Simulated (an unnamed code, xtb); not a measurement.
## Two isomers of C3H6GeO

We compare a, `O=C=C[CH2][GeH3]`, a singlet, with b, `C=[CH][GeH2][CH]=O`, a singlet. Both are isolated molecules in the gas phase, relaxed with B3LYP-D3(BJ)/def2-SVP; the shapes shown needn't be the lowest conformers.

a (Å):

```xyz
11

C    -0.9204    0.3693    0.4073
C     0.2494   -0.1486    0.7335
C     0.6027   -1.6103    0.5875
Ge    1.9945   -1.9067   -0.7968
O    -1.9567    0.8237    0.1191
H     0.9946    0.5636    1.1019
H     0.9738   -2.0163    1.5434
H    -0.2806   -2.2065    0.3127
H     3.2217   -1.0280   -0.4707
H     1.4389   -1.5015   -2.1774
H     2.4277   -3.3903   -0.8268
```

b (Å):

```xyz
11

C    -1.2595    0.0667   -0.6664
C    -0.1632    0.6243   -1.1958
C     1.6187   -1.0234    0.9958
Ge    1.6377    0.2636   -0.5576
O     0.6183   -1.5142    1.4579
H    -1.2018   -0.6352    0.1699
H    -2.2584    0.2965   -1.0558
H    -0.2668    1.3243   -2.0349
H     2.5259   -0.3644   -1.6581
H     2.3479    1.5509   -0.0752
H     2.6244   -1.2809    1.4378
```

**Question.** Estimate E(b) − E(a) at the level CCSD(T)/def2-SVP + ΔMP2/def2-TZVPP.

**Answer.** Calculated at CCSD(T)/def2-SVP + ΔMP2/def2-TZVPP: E(b) − E(a) = +23.6 kJ/mol, so structure a lies lower.

The same difference at several levels:

```json
{"level": "GFN2-xTB", "geometry": "GFN2-xTB", "E(b) − E(a) (kJ/mol)": "+103.3", "departure from the last row (kJ/mol)": "+79.7", "job, with rough time for the two": "optimisation"}
{"level": "HF/STO-3G", "geometry": "GFN2-xTB", "E(b) − E(a) (kJ/mol)": "+24.4", "departure from the last row (kJ/mol)": "+0.8", "job, with rough time for the two": "single point, 0.98 s"}
{"level": "r2SCAN-D4/def2-SVP", "geometry": "GFN2-xTB", "E(b) − E(a) (kJ/mol)": "+47.9", "departure from the last row (kJ/mol)": "+24.3", "job, with rough time for the two": "single point, 5.1 s"}
{"level": "B3LYP-D3(BJ)/def2-SVP", "geometry": "B3LYP-D3(BJ)/def2-SVP", "E(b) − E(a) (kJ/mol)": "+38.4", "departure from the last row (kJ/mol)": "+14.8", "job, with rough time for the two": "optimisation, 1.9 min"}
{"level": "HF/def2-SVP", "geometry": "B3LYP-D3(BJ)/def2-SVP", "E(b) − E(a) (kJ/mol)": "+29.2", "departure from the last row (kJ/mol)": "+5.6", "job, with rough time for the two": "part of the CCSD(T) run"}
{"level": "MP2/def2-SVP", "geometry": "B3LYP-D3(BJ)/def2-SVP", "E(b) − E(a) (kJ/mol)": "+49.6", "departure from the last row (kJ/mol)": "+26.0", "job, with rough time for the two": "part of the CCSD(T) run"}
{"level": "CCSD(T)/def2-SVP", "geometry": "B3LYP-D3(BJ)/def2-SVP", "E(b) − E(a) (kJ/mol)": "+34.1", "departure from the last row (kJ/mol)": "+10.5", "job, with rough time for the two": "single point"}
{"level": "CCSD(T)/def2-SVP + ΔMP2/def2-TZVPP", "geometry": "B3LYP-D3(BJ)/def2-SVP", "E(b) − E(a) (kJ/mol)": "+23.6", "departure from the last row (kJ/mol)": "", "job, with rough time for the two": "single point, 81 s"}
```

As drawn, b has 1 C–Ge, 1 C–H in place of 1 C–C, 1 Ge–H.

The levels shown agree on the order. The largest departure from CCSD(T)/def2-SVP + ΔMP2/def2-TZVPP is that of GFN2-xTB, 79.7 kJ/mol. The last row adds to CCSD(T) the change of the MP2 difference between the two basis sets, here −10.5 kJ/mol.

With thermal terms from frequencies at re-optimised GFN2-xTB minima (ideal gas, soft modes damped towards free rotors, one conformer each, 298.15 K, 1 atm): on the last row, ΔE + ΔZPE = +24.6, ΔH = +25.6, ΔG = +23.1 kJ/mol.

The correlated steps freeze 13 core orbitals; the filled d shell of Ge is correlated, in a basis made for valence electrons. Run with the unnamed code, xtb 6.7.1; the last row on 2 threads of Intel(R) Xeon(R) Processor @ 2.70GHz on a shared host.

Wall times with 11 atoms in the input: unnamed code (10 runs), 0.45 to 60 s each. They ran on 2 threads of Intel Xeon at 2.7 GHz. The times give a sense of scale. The machines were shared, and the unnamed code was a development build.
